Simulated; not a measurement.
Two members of one family ((ring)TiCl3), computed with an electronic-structure code in the gas phase. The two geometries come from different levels. Binding counts from free atoms in the multiplicity of their measured ground term, without zero-point energy. Names give formal oxidation states. A dash marks a value that wasn't run or was left out as unsound. The structures are stationary points that may keep the symmetry of their start. Remarks come from the PBE and PBE0 runs and from stability tests at other levels; not every state was tested. HOMO above LUMO (over both spins in singlets and doublets, within one spin in higher multiplets; at PBE or PBE0), or a gap under 0.15 eV within one spin, warns that the state may not be the lowest or that an electron is smeared out.

First: Ti(C5H4F)Cl3 (singlet, charge 0, PBE-D4/def2-SVP geometry).

```tsv
atom	x (Å)	y (Å)	z (Å)
Ti1	0.752	0.435	0.912
C2	0.265	-0.021	-1.422
F3	1.127	0.280	-2.387
C4	0.235	-1.249	-0.706
C5	-0.830	-1.147	0.237
C6	-1.431	0.141	0.101
C7	-0.740	0.854	-0.921
H8	0.920	-2.092	-0.851
H9	-1.107	-1.911	0.974
H10	-2.248	0.535	0.715
H11	-0.916	1.882	-1.252
Cl12	2.634	-0.709	1.136
Cl13	-0.102	0.501	2.954
Cl14	1.440	2.502	0.508
```

```
              level  HOMO (eV)  LUMO (eV)  gap (eV)  vertical triplet (eV)  binding per atom (eV)
    PBE-D4/def2-SVP      -6.52      -3.76      2.76                      –                   4.96
r2SCAN-D4/def2-TZVP      -6.91      -3.87      3.04                   2.90                      –
     B3LYP-D4/6-31G      -7.74      -3.47      4.27                      –                   4.46
   PBE0-D4/def2-SVP      -7.78      -3.05      4.73                      –                   4.76
  PBE0-D4/def2-TZVP      -7.81      -3.02      4.79                   2.79                   4.70
```

Metal–donor distances: 5 × C 2.34 to 2.43 Å, 3 × Cl 2.21 to 2.22 Å. Remarks: gap within one spin near zero at PBE or PBE0 (triplet).

Second: Ti(C5H4CCH)Cl3 (singlet, charge 0, PBE0-D4/def2-SVP geometry).

```tsv
atom	x (Å)	y (Å)	z (Å)
Ti1	-0.773	0.407	-1.124
C2	0.305	-0.088	0.896
C3	-0.207	0.496	2.084
C4	-0.631	0.988	3.107
C5	1.276	0.489	0.024
C6	1.442	-0.374	-1.075
C7	0.585	-1.493	-0.894
C8	-0.108	-1.326	0.319
H9	-1.016	1.429	4.009
H10	1.757	1.454	0.173
H11	2.074	-0.191	-1.943
H12	0.450	-2.311	-1.600
H13	-0.865	-1.988	0.734
Cl14	-2.806	-0.204	-0.548
Cl15	-0.716	0.123	-3.307
Cl16	-0.768	2.588	-0.854
```

Q: Estimate the same table for the second.

A: 
| level | HOMO (eV) | LUMO (eV) | gap (eV) | vertical triplet (eV) | binding per atom (eV) |
| --- | --- | --- | --- | --- | --- |
| PBE-D4/def2-SVP | -6.30 | -3.67 | 2.63 | – | 5.14 |
| r2SCAN-D4/def2-TZVP | -6.61 | -3.77 | 2.85 | 2.73 | – |
| B3LYP-D4/6-31G | -7.26 | -3.27 | 3.99 | – | 4.68 |
| PBE0-D4/def2-SVP | -7.43 | -2.95 | 4.48 | – | 4.96 |
| PBE0-D4/def2-TZVP | -7.45 | -2.95 | 4.51 | 2.69 | 4.90 |

Metal–donor distances: 5 × C 2.34 to 2.35 Å, 3 × Cl 2.20 Å.

Wall-clock times: PBE-D4/def2-SVP single point (2 runs, 14 to 16 atoms), 4.6 to 4.7 s each; B3LYP-D4/6-31G single point (2 runs, 14 to 16 atoms), 4.6 to 5.5 s each; PBE0-D4/def2-SVP single point (2 runs, 14 to 16 atoms), 7 to 7.5 s each; PBE-D4/def2-SVP relaxation (14 atoms), 18 s; PBE0-D4/def2-SVP relaxation (16 atoms), 57 s; r2SCAN-D4/def2-TZVP single point (4 runs, 14 to 16 atoms), 20 s to 2.8 min each; PBE0-D4/def2-TZVP single point (6 runs, 14 to 16 atoms), 23 s to 5.2 min each. They ran on 4 threads of Arm Neoverse V1 or Arm Neoverse V2. Launch command: `dft run in.yaml --threads 4 --pin off --events-out ev --progress --plain --max-ram 6963MiB`. The times give a sense of scale, and aren't a controlled comparison. The hosts were shared, so the times are rough. The program was a development build.
